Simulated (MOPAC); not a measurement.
MOPAC input (AM1):

```
AM1 FORCE THERMO(298,298) PRECISE LET UHF MS=0.5 GEO-OK AUX(PRECISION=9) THREADS=1
ClSr

Sr    0.00000000 1    0.00000000 1   -0.80277638 1
Cl    0.00000000 1    0.00000000 1    1.79499944 1
```

Output:

```
 *******************************************************************************
 **                                                                           **
 **                              MOPAC v23.2.5                                **
 **                                                                           **
 *******************************************************************************
 ** MOPAC's Digital Object Identifier: https://doi.org/10.5281/zenodo.6511958 **
 **                                                                           **
 ** Please cite the open-source release paper for use of this MOPAC version:  **
 ** J. E. Moussa and J. J. P. Stewart (2026)                                  **
 ** MOPAC: An open-source semiempirical molecular orbital program             **
 ** J. Open Source Softw., 11(119), 8025, https://doi.org/10.21105/joss.08025 **
 *******************************************************************************

                              AM1 CALCULATION RESULTS

 *******************************************************************************
 *  AM1        - The AM1 Hamiltonian to be used
 *  GEO-OK     - OVERRIDE INTERATOMIC DISTANCE AND OTHER SAFETY CHECKS
 *  UHF        - UNRESTRICTED HARTREE-FOCK CALCULATION
 *  MS=        - IN MECI, MAGNETIC COMPONENT OF SPIN =  0.5
 *  LET        - OVERRIDE SOME SAFETY CHECKS
 *  PRECISE    - TIGHTER CRITERIA TO BE USED
 *  FORCE      - FORCE CALCULATION SPECIFIED
 *  AUX        - OUTPUT AUXILIARY INFORMATION
 *  THERMO     - THERMODYNAMIC QUANTITIES TO BE CALCULATED
 *******************************************************************************
AM1 FORCE THERMO(298,298) PRECISE LET UHF MS=0.5 GEO-OK AUX(PRECISION=9) THREADS=1
 ClSr

   ATOM   CHEMICAL          X               Y               Z
  NUMBER   SYMBOL      (ANGSTROMS)     (ANGSTROMS)     (ANGSTROMS)

     1      Sr          0.00000000  *   0.00000000  *  -0.80277638  *
     2      Cl          0.00000000  *   0.00000000  *   1.79499944  *

          CARTESIAN COORDINATES

    NO.       ATOM           X           Y           Z

     1        Sr          0.0000      0.0000     -0.8028
     2        Cl          0.0000      0.0000      1.7950

 Cl: (AM1): M.J.S. DEWAR AND E. G. ZOEBISCH, THEOCHEM, 180, 1 (1988).
 Sr: (AM1): J. J. P. STEWART, J. MOL. MOD., 10, 155-164 (2004)

           Empirical Formula: Sr Cl  =     2 atoms

      MOLECULAR POINT GROUP   :   C*v

          UHF CALCULATION, NO. OF ALPHA ELECTRONS =    5
                           NO. OF BETA  ELECTRONS =    4

          HEAT OF FORMATION =     -36.743517 KCALS/MOLE

          CARTESIAN COORDINATE DERIVATIVES

   NUMBER  ATOM         X            Y            Z

     1      Sr     -0.001646     0.000000     0.000000
     2      Cl      0.001646     0.000000     0.000000

 DIPOLE           X         Y         Z       TOTAL
 POINT-CHG.    -5.376     0.000     0.000     5.376
 HYBRID         1.801     0.000    -0.000     1.801
 SUM           -3.576     0.000     0.000     3.576

          GRADIENT NORM =   0.00233

          MOLECULAR WEIGHT =  123.07

          ROTATIONAL CONSTANTS IN CM(-1)

          A =    0.00000000   B =    0.09896912   C =    0.09896912

           PRINCIPAL MOMENTS OF INERTIA IN UNITS OF 10**(-40)*GRAM-CM**2

          A =        0.0000   B =      282.8433   C =      282.8433

          ORIENTATION OF MOLECULE IN FORCE CALCULATION

    NO.       ATOM         X         Y         Z

     1         Sr      -0.7483    0.0000    0.0000
     2         Cl       1.8494    0.0000   -0.0000

    FIRST DERIVATIVES WILL BE USED IN THE CALCULATION OF SECOND DERIVATIVES

    FOR POINT-GROUP C*v  THERE ARE  84 UNIQUE SYMMETRY FUNCTIONS.

(To convert to Hartree/Bohr^2, multiply by (10^(-21) x N x a0^2)/(4.184 x 627.51) =  0.0642)

           FORCE MATRIX IN MILLIDYNES/ANGSTROM

                 Sr  1      Cl  2
 ------------------------------
    Sr    1   2.121277
    Cl    2   2.121299   2.121321

          HEAT OF FORMATION =     -36.743517 KCALS/MOLE

          ZERO POINT ENERGY       0.540 KCAL/MOL

           NORMAL COORDINATE ANALYSIS (Total motion = 1 Angstrom)

   Root No.       1

                 1 Sig

                 377.7

           1   -0.2881
           2   -0.0000
           3    0.0000
           4    0.7119
           5    0.0000
           6   -0.0000

           MASS-WEIGHTED COORDINATE ANALYSIS (NORMAL COORDINATES)

   Root No.       1

                 1 Sig

                 377.7

           1   -0.5367
           2   -0.0000
           3    0.0000
           4    0.8438
           5    0.0000
           6   -0.0000

          DESCRIPTION OF VIBRATIONS

 VIBRATION          1    1Sig        ATOM PAIR     ENERGY CONTRIBUTION    RADIAL
 FREQUENCY           377.68         Sr1 -- Cl2        +100.0% (100.0%)    100.0%
 TRANSITION DIPOLE   3.1305
 TRAVEL (Ang.)       0.0841
 REDUCED MASS       25.2402
 EFFECTIVE MASS     48.1009
 FORCE CONSTANT      2.1213

      SYMMETRY NUMBER FOR POINT-GROUP C*v =  1

          SYSTEM IS A GROUND STATE

 ClSr

          MOLECULE IS LINEAR

          THERE ARE  1 GENUINE VIBRATIONS IN THIS SYSTEM
          THIS THERMODYNAMICS CALCULATION IS LIMITED TO
          MOLECULES WHICH HAVE NO INTERNAL ROTATIONS

                    CALCULATED THERMODYNAMIC PROPERTIES
                                          *
   TEMP. (K)   PARTITION FUNCTION   H.O.F.    ENTHALPY  HEAT CAPACITY ENTROPY
                                   KCAL/MOL   CAL/MOLE    CAL/K/MOL  CAL/K/MOL

 298.00  VIB.     0.1193D+01                   207.9237     1.5173     1.0477
         ROT.     0.2093D+04                   592.1869     1.9872    17.1819
         INT.     0.2496D+04                   800.1106     3.5045    18.2295
         TRA.     0.1320D+28                  1480.4672     4.9680    40.3346
         TOT.                      -36.744    2280.5777     8.4725    58.5641

   *: NOTE: HEATS OF FORMATION ARE RELATIVE TO THE
            ELEMENTS IN THEIR STANDARD STATE AT 298K
              (=  Standard Enthalpy of Formation).

            Hvib:  Zero-point energy is not included.
                   frequencies of less than zero cm-1 are not included.
            Hrot = (3/2)RT
            Htra = (3/2)RT + pV = (5/2)RT

            Heat capacity is Cp, not Cv

          For more information, see: HTTP://OpenMOPAC.net/Manual/thermochemistry.html

           FORCE CONSTANT IN CARTESIAN COORDINATES (Millidynes/A)

    ATOM   CHEMICAL       X               Y               Z
   NUMBER   SYMBOL  FORCE CONSTANT  FORCE CONSTANT  FORCE CONSTANT

      1      Sr        2.121299        0.000651        0.000651
      2      Cl        2.121299        0.000651        0.000651

 **********************
 *                    *
 * JOB ENDED NORMALLY *
 *                    *
 **********************

 == MOPAC DONE ==
```
